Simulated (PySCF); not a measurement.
The aim was a calculation of H₂FNSe (SMILES N[Se]F), singlet, geometry from GFN2-xTB with PBE0/6-31G, IEF-PCM(water) (PySCF).

Input for PySCF:
```python
from pyscf import gto, scf, dft, solvent

mol = gto.Mole()
mol.atom = '''
    Se    0.05217282   -0.03863285    0.42023329
    F     0.15551170    1.45928843   -0.70013308
    N    -0.33136886   -1.28879333   -0.76628674
    H     0.39303948   -1.54177508   -1.42626823
    H    -1.24693869   -1.25675054   -1.19645873
'''
mol.basis = '6-31g'
mol.verbose = 3
mol.build()

mf = dft.RKS(mol)
mf.xc = 'pbe0'
mf = mf.PCM()
mf.with_solvent.method = 'IEF-PCM'
mf.with_solvent.eps = 'water'
mf.kernel()
```

The log (banner, timings and long lists left out):

```
WARN: PCM is an experimental feature. It is still in testing.
Features and APIs may be changed in the future.

Traceback (most recent call last):
  File "input.py", line 20, in <module>
  File "<string>", line 2, in kernel
  File "site-packages/pyscf/scf/hf.py", line 2099, in scf
  File "site-packages/pyscf/scf/hf.py", line 132, in kernel
  File "site-packages/pyscf/solvent/_attach_solvent.py", line 88, in get_veff
  File "site-packages/pyscf/solvent/ddcosmo.py", line 764, in kernel
  File "site-packages/pyscf/solvent/pcm.py", line 470, in _get_vind
  File "site-packages/pyscf/solvent/pcm.py", line 433, in build
TypeError: unsupported operand type(s) for -: 'str' and 'float'
```

Task: Why isn't this the intended calculation, and what should change?

Result: Eps was given the solvent's name. The run stops with an error: `TypeError: unsupported operand type(s) for -: 'str' and 'float'`. Mend: 78.3553.
```diff
 mf.with_solvent.method = 'IEF-PCM'
-mf.with_solvent.eps = 'water'
+mf.with_solvent.eps = 78.3553
 mf.kernel()
```
The mended run converges to -2556.47963 Eh.
